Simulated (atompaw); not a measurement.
americium: PAW (atompaw) pseudisation with PBEsol, scalar-relativistic reference atom.

atompaw 4.2.0.5 was run on this input:

```
Am 95
GGA-PBESOL scalarrelativistic loggrid 2001 logderivrange -6 5 276
7 7 6 5 0 0
7 0 1
7 1 1
6 2 1
5 3 6
0 0 0
c
c
c
c
c
v
v
c
c
c
c
v
v
c
c
c
v
c
c
2
3.00 2.15 2.15 2.60
n
n
y
0.7
n
custom rrkj vanderbiltortho besselshape
3 0.5 troulliermartins
2.20
3.00
2.30
3.00
2.45
3.00
PWSCFOUT
UPFDX 0.0125d0 UPFXMIN -7.d0 UPFZMESH 95.d0
END
```

Command:

```bash
atompaw < Am.input > Am.log
```

The program printed (summary file):

```
[... start of the log left out ...]
   Valence                  :    -1041.59387878014263

 PAW parameters:
       lmax =            2
         rc =    3.0057298732637454
        irc =         1529
   rc_shape =    2.1528674834799109
    rc_vloc =    2.1528674834799109
    rc_core =    2.6155408765358410
   Vloc: Norm-conserving Troullier-Martins with l= 3;e=   5.0000E-01
   Projector type: RRKJ pseudization + Vanderbilt ortho.
   Bessel compensation charge shape zeroed at   2.1529E+00

 Number of basis functions     6
 No.   n  nodes  l      Energy         Cp coeff         Occ
  1    6    5    0   -0.4090282E+01  0.4707622E+00  0.2000000E+01
  2    7    6    0   -0.3984095E+00  0.8283719E+01  0.1000000E+01
  3    6    4    1   -0.1977412E+01 -0.5544242E+00  0.6000000E+01
  4    7    5    1   -0.1330059E+00 -0.1828113E+01  0.1000000E+01
  5    6    3    2   -0.2422195E+00 -0.1931570E+03  0.1000000E+01
  6  999    4    2    0.7000000E+00 -0.2384695E+00  0.0000000E+00

 Eigenvalues of overlap operator (in the basis of projectors):
    1       -1.30715541E+00
    2       -8.32068853E-01
    3        2.63423736E-03
    4        8.81814008E+02
    5        1.61329479E+05
    6        5.18568194E+06

The overlap operator has at least one negative eigenvalue!
It might be not positive definite...
Program is stopping.
This probably means that your projectors are too similar
or that your PAW basis is incomplete.
Advice: try to change your input parameters (f.i. : reference energies).
```

The run stopped because the overlap operator built from these waves and projectors is not positive definite.

The run took about 9.7 s on one core of a shared server CPU.
